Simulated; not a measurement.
Polarisability of the neodymium ion Nd6+, [Kr] 4d10 4f2 5s2 5p4, at imaginary frequency. Method: scalar-relativistic Kohn-Sham, LB94 model potential, spin-unpolarised, spherical densities, finite nucleus; Fermi nuclear charge, rms radius 4.9123 fm; computed with a radial shooting solver on a logarithmic mesh with Libxc functionals. Response by self-consistent Sternheimer equations with the Hartree and adiabatic LDA kernel, the relativistic mass of each level held fixed and spin-orbit coupling left out.

| w (hartree) | alpha1(iw) (bohr^3) |
|---|---|
| 0.00266 | 3.655 |
| 0.0143 | 3.654 |
| 0.0360 | 3.652 |
| 0.0697 | 3.645 |
| 0.118 | 3.627 |
| 0.186 | 3.587 |
| 0.280 | 3.504 |
| 0.413 | 3.346 |
| 0.605 | 3.061 |
| 0.892 | 2.599 |
| 1.35 | 1.963 |
| 2.12 | 1.272 |
| 3.59 | 0.6917 |
| 6.94 | 0.2900 |
| 17.5 | 0.07032 |

Static values: alpha1 = 3.655 bohr^3 (0.5416 angstrom^3; uncoupled 6.231). C6 = 15.38, triple-dipole C9 = 39.79 atomic units. One-pole (London) frequency 4 C6 / (3 alpha1^2) = 1.535 hartree, against 3.377 for minus the highest occupied eigenvalue.

Timing: the run behind this needed 0.8 s on one thread (processor not recorded).
